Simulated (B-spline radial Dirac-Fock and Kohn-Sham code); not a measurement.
**How the binding energies of Md²¹⁺ add up**

System: the Md²¹⁺ ion in the configuration [Xe] 4f14 5d10 6s2; nuclear rms radius 5.8921 fm (A = 258).

The run's input, task.json:

```json
{"items": [{
  "Z": 101,
  "q": 21,
  "cfg": [[1, 0, 2], [2, 0, 2], [2, 1, 6], [3, 0, 2], [3, 1, 6], [3, 2, 10], [4, 0, 2], [4, 1, 6], [4, 2, 10], [4, 3, 14], [5, 0, 2], [5, 1, 6], [5, 2, 10], [6, 0, 2]],
  "A": 258,
  "rrms": 5.8921,
  "do": ["binding"]
}]}
```

Launch: `python xray_run.py task.json out`

Method: relaxed Dirac-Fock hole states (ΔSCF) with Breit and QED corrections and a finite nucleus. Computed with a B-spline atomic structure program. No correlation. Energies are counted from the vacuum level.

All terms are in eV, carry their sign (relaxation lowers the binding energy) and add up to the binding energy; ⟨r⟩ is the mean radius of the orbital in the initial state.

```csv
subshell,−ε (Koopmans),relaxation,Breit,QED,binding energy,⟨r⟩ (bohr)
K,147169.3,-104.21,-669.13,-358.91,146037.1,0.012
L1,29124.6,-58.03,-87.67,-63.27,28915.6,0.049
L2,28173.5,-64.73,-145.41,-8.16,27955.2,0.039
L3,22010.5,-56.37,-71.29,-8.92,21873.9,0.050
M1,8029.9,-29.20,-18.18,-14.77,7967.7,0.127
M2,7593.5,-31.08,-30.38,-2.34,7529.7,0.119
M3,6125.8,-26.64,-13.99,-2.48,6082.7,0.139
M4,5454.6,-30.66,-12.96,0.97,5412.0,0.120
M5,5176.9,-29.27,-8.65,0.31,5139.3,0.126
N1,2560.4,-10.30,-4.55,-4.06,2541.5,0.274
N2,2356.2,-10.59,-7.66,-0.53,2337.4,0.271
N3,1949.3,-8.52,-3.06,-0.60,1937.1,0.308
N4,1629.9,-8.99,-2.48,0.31,1618.8,0.301
N5,1557.5,-8.42,-1.39,0.15,1547.9,0.312
N6,1136.6,-9.60,-0.37,0.32,1126.9,0.294
N7,1116.5,-9.28,0.13,0.24,1107.6,0.300
O1,966.5,-2.10,-1.25,-1.13,962.0,0.548
O2,876.6,-2.06,-2.02,-0.11,872.4,0.562
O3,763.6,-1.52,-0.76,-0.14,761.2,0.628
O4,625.2,-1.40,-0.52,0.11,623.4,0.663
O5,606.8,-1.25,-0.25,0.06,605.4,0.684
P1,463.3,-0.33,-0.44,-0.39,462.2,0.999
```

For the deepest level, K (1s), the Breit terms make up -0.458 % of the binding energy, QED -0.246 % and orbital relaxation -0.071 %.

Going to the tabulated ground configuration of the next ion removes an electron from P1 (6s), computed at 462.2 eV. NIST lists 462 ± 4 eV as the ionisation energy of this species (theoretical), -0.17 eV from the computed value, within the stated uncertainty.
